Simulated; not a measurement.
Reactions of CH5BF2Si, SMILES `CB(F)[SiH2]F`.

Computed with an electronic-structure code on PBE0-D4/def2-TZVP structures; ΔE is electronic, products minus reactants. CCSD(T)/CBS adds triple-zeta CCSD(T) − MP2 to the extrapolated MP2 energy (def2 sets, frozen cores). This one scheme is used for every species. For Ge outer-core shells are correlated without core-valence functions, which leaves a few kJ/mol of doubt a bond. Scalar relativity is left out up to krypton. Each species was taken in one conformer, which may not be the lowest.

**Question.** Order these by ΔE at CCSD(T)/CBS, lowest first. (An estimate is asked.)
A. `CB(F)[SiH2]F` + `B1CO[SiH2]1` → `F[SiH2]B1CO[SiH2]1` + `CBF`
B. `CB(F)[SiH2]F` + `O[SiH2]CC[SiH3]` → `F[SiH2]CC[SiH3]` + `CB(F)[SiH2]O`
C. `CB(F)[SiH2]F` + `[SiH3][O][GeH3]` → `F[SiH2][O][GeH3]` + `CB(F)[SiH3]`
D. `CB(F)[SiH2]F` + `C=N` → `C=NB(C)F` + `F[SiH3]`
E. `CB(F)[SiH2]F` + `BNC` → `BN(C)[SiH2]F` + `CBF`
F. `CB(F)[SiH2]F` + `O[SiH](F)F` → `F[SiH2]O[SiH](F)F` + `CBF`
G. `CB(F)[SiH2]F` + `NCF` → `FCN[SiH2]F` + `CBF`
H. `CB(F)[SiH2]F` + H–F → `CB(F)F` + `F[SiH3]`

**Answer.** H (-1.94 eV), F (-1.66 eV), D (-1.14 eV), G (-1.00 eV), E (-0.91 eV), C (-0.36 eV), A (-0.22 eV), B (+0.04 eV).

Largest T1 diagnostic: 0.013, for `F[SiH2]B1CO[SiH2]1`.

Wall-clock times of runs on species here: PBE0-D4/def2-TZVP vibrational analysis (17 runs), 1.2 s to 3.5 min each. They ran on 2 to 4 threads of various AMD EPYC and Arm Neoverse processors (where recorded), plus one NVIDIA H100 GPU for one of the runs. Some shared hosts and GPUs; development build.
